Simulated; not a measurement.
Single points on trans-Cr(acnac)2 (C10H16CrN2O2).

```yaml
crystal:
  periodic: [false, false, false]
  atoms:
    - {symbol: Cr, position_ang: [-0.000234, 0.000203, -0.001093]}
    - {symbol: O, position_ang: [1.955149, 0.019189, -0.011428]}
    - {symbol: C, position_ang: [2.758518, 1.032353, -0.012411]}
    - {symbol: C, position_ang: [4.228042, 0.676985, -0.021053]}
    - {symbol: C, position_ang: [2.360697, 2.380000, -0.005872]}
    - {symbol: C, position_ang: [1.009466, 2.830160, 0.002839]}
    - {symbol: C, position_ang: [0.741893, 4.320299, 0.008287]}
    - {symbol: N, position_ang: [-0.021833, 1.994449, 0.005490]}
    - {symbol: H, position_ang: [4.885990, 1.565498, -0.025259]}
    - {symbol: H, position_ang: [4.464275, 0.054203, 0.866945]}
    - {symbol: H, position_ang: [4.453453, 0.053368, -0.911220]}
    - {symbol: H, position_ang: [3.149136, 3.144420, -0.007580]}
    - {symbol: H, position_ang: [1.674102, 4.914514, 0.012372]}
    - {symbol: H, position_ang: [0.145075, 4.603248, 0.900867]}
    - {symbol: H, position_ang: [0.148879, 4.610227, -0.884652]}
    - {symbol: H, position_ang: [-0.938039, 2.461946, 0.011780]}
    - {symbol: O, position_ang: [-1.955612, -0.019123, 0.008916]}
    - {symbol: C, position_ang: [-2.758736, -1.032507, 0.009014]}
    - {symbol: C, position_ang: [-4.228387, -0.677509, 0.016806]}
    - {symbol: C, position_ang: [-2.360629, -2.380081, 0.002764]}
    - {symbol: C, position_ang: [-1.009287, -2.829954, -0.004329]}
    - {symbol: C, position_ang: [-0.741394, -4.320032, -0.002349]}
    - {symbol: N, position_ang: [0.021759, -1.993962, -0.006773]}
    - {symbol: H, position_ang: [-4.886113, -1.566193, 0.015224]}
    - {symbol: H, position_ang: [-4.455499, -0.058898, 0.910071]}
    - {symbol: H, position_ang: [-4.463242, -0.049876, -0.868103]}
    - {symbol: H, position_ang: [-3.148919, -3.144661, 0.003508]}
    - {symbol: H, position_ang: [-1.672618, -4.914297, -0.045065]}
    - {symbol: H, position_ang: [-0.186197, -4.611448, 0.914288]}
    - {symbol: H, position_ang: [-0.107849, -4.601461, -0.869546]}
    - {symbol: H, position_ang: [0.938154, -2.461089, -0.012429]}
basis:
  gaussian: {orbitals: STO-3G}
magnetization: {spin_polarized: true, initial_magnetization: 4}
hamiltonian: {xc: hf}
scf: {omitted_lower_state_checks: [starts]}
output: {orbitals: {seedname: orbitals}}
```

The file start.molden holds the orbitals of an earlier run on this structure, at another level or in another basis.

```sh
$ dft run in.yaml --threads 2 --pin off --events-out ev --progress --plain --max-ram 22528MiB --backend cuda --devices 0, --max-vram 18GiB
```

It prints (some lines left out):

```
Functional definition: HF
1490 factors; integrals over basis functions are off by at most 2.4e-4 eV
mean field evaluation 1: about -45400.1611 eV, gradient 7.7e1 eV
mean field evaluation 2: about -45401.2169 eV, gradient 7.7e1 eV
mean field evaluation 4: about -45427.3901 eV, gradient 5.7e1 eV
mean field evaluation 8: about -45468.6068 eV, gradient 1.2e1 eV
mean field evaluation 16: about -45471.7267 eV, gradient 6.9e-1 eV
mean field evaluation 32: about -45472.1584 eV, gradient 9.1e-6 eV
mean field -45472.15841983 eV, -1671.0709997928 hartree, gradient 9.1e-6 eV, S^2 6.311940; 0 other end points of the search recorded, 0 dependent functions left out
reference -45472.15841983 eV, -1671.0709997928 hartree; 67, 63 occupied and 37, 41 virtual orbitals, 1490 factors
Total energy: -45472.15841983 eV, -1671.0709997928 hartree
Checks for a lower state left out: starts
```

Hardware: 2 threads of AMD EPYC 7R13 on a shared host and a share (18 GiB) of an NVIDIA H100 80GB HBM3. Wall time 1.7 s, peak host memory 0.78 GiB.

First input, but with `gaussian: {orbitals: def2-SVP, initial_orbitals: start.molden}`, `hamiltonian: {xc: pbe0, dispersion: d4}` (abridged; 4.7 s):

```
Functional definition: PBE0
mean field -46088.09689022 eV, -1693.7063210814 hartree, gradient 6.1e-5 eV, S^2 6.017928
Total energy: -46088.93811460 eV, -1693.7372355072 hartree
Checks for a lower state left out: starts
```

The first input with `gaussian: {orbitals: def2-TZVP, fitting: {mean_field: def2-universal-jkfit}, initial_orbitals: start.molden}`, `hamiltonian: {xc: pbe, dispersion: d4}`, `output: {forces: true, orbitals: {seedname: orbitals}}` (abridged; 4.9 s):

```
Functional definition: PBE
mean field -46109.63706895 eV, -1694.4979080493 hartree, gradient 2.5e-5 eV, S^2 6.018522
Total energy: -46110.61697768 eV, -1694.5339190310 hartree
Atom 0 force     0.000178     0.000379     0.000824 eV/Å
Atom 1 force     0.096673     0.002868    -0.000256 eV/Å
Atom 2 force     0.039477     0.326761     0.001025 eV/Å
Atom 3 force     0.164353    -0.111072    -0.001072 eV/Å
Atom 4 force    -0.012621    -0.046168    -0.000023 eV/Å
Atom 5 force     0.097327    -0.051786    -0.001850 eV/Å
Atom 6 force    -0.073940     0.191448     0.000781 eV/Å
Atom 7 force    -0.008897     0.231099     0.000811 eV/Å
Atom 8 force    -0.199241    -0.217514     0.001343 eV/Å
Atom 9 force    -0.063765     0.178571    -0.216651 eV/Å
Atom 10 force    -0.060377     0.179137     0.217078 eV/Å
Atom 11 force    -0.222100    -0.225414     0.000574 eV/Å
Atom 12 force    -0.231878    -0.177710    -0.001055 eV/Å
Atom 13 force     0.164100    -0.083708    -0.223581 eV/Å
Atom 14 force     0.163328    -0.085808     0.223454 eV/Å
Atom 15 force     0.216297    -0.036732    -0.000972 eV/Å
Atom 16 force    -0.096897    -0.003287     0.000191 eV/Å
Atom 17 force    -0.039809    -0.326786    -0.001023 eV/Å
Atom 18 force    -0.163703     0.111036     0.001997 eV/Å
Atom 19 force     0.012283     0.046852    -0.001473 eV/Å
Atom 20 force    -0.097136     0.051729     0.007999 eV/Å
Atom 21 force     0.073512    -0.191527     0.000256 eV/Å
Atom 22 force     0.009117    -0.231181    -0.004265 eV/Å
Atom 23 force     0.199149     0.217531     0.000406 eV/Å
Atom 24 force     0.060622    -0.177590    -0.218243 eV/Å
Atom 25 force     0.063778    -0.180124     0.215737 eV/Å
Atom 26 force     0.222102     0.225439    -0.000054 eV/Å
Atom 27 force     0.231682     0.177713     0.009973 eV/Å
Atom 28 force    -0.154505     0.087408    -0.229949 eV/Å
Atom 29 force    -0.172580     0.082206     0.216822 eV/Å
Atom 30 force    -0.216527     0.036231     0.001198 eV/Å
Dipole moment:     0.000159    -0.000062     0.002005 e Å
Checks for a lower state left out: starts
```

First input, but with `gaussian: {orbitals: def2-SVP, initial_orbitals: start.molden}`, `hamiltonian: {xc: pbe, dispersion: d4}` (abridged; 5.5 s):

```
Functional definition: PBE
mean field -46086.23484427 eV, -1693.6378921549 hartree, gradient 2.1e-5 eV, S^2 6.018570
Total energy: -46087.21474783 eV, -1693.6739029465 hartree
Checks for a lower state left out: starts
```

As the first input, with `gaussian: {orbitals: def2-TZVP, initial_orbitals: start.molden}`, `hamiltonian: {xc: pbe}`, `correlation: {method: rpa}` and without the key `output` (abridged; 11 s):

```
Functional definition: PBE
mean field -46109.62836248 eV, -1694.4975880926 hartree, gradient 2.6e-6 eV, S^2 6.018523
19 core orbitals not correlated: weight in the atoms' cores, before any rotation towards them, 1.000 or more for the frozen orbitals, at most 0.000 for the correlated occupied ones
Total energy: -46113.58932887 eV, -1694.6431509225 hartree
Checks for a lower state left out: starts
```

Geometry: PBE-D4/def2-SVP.

Correlated methods freeze 19 core orbitals; core or outer-core shells of Cr are correlated, in sets that lack core-valence functions. Single mean-field runs in def2-TZVP are fitted with def2-universal-jkfit. At HF/STO-3G the charge 0 quintet is spin-contaminated (final ⟨S²⟩ up to 6.31, 6.00 for a pure state).
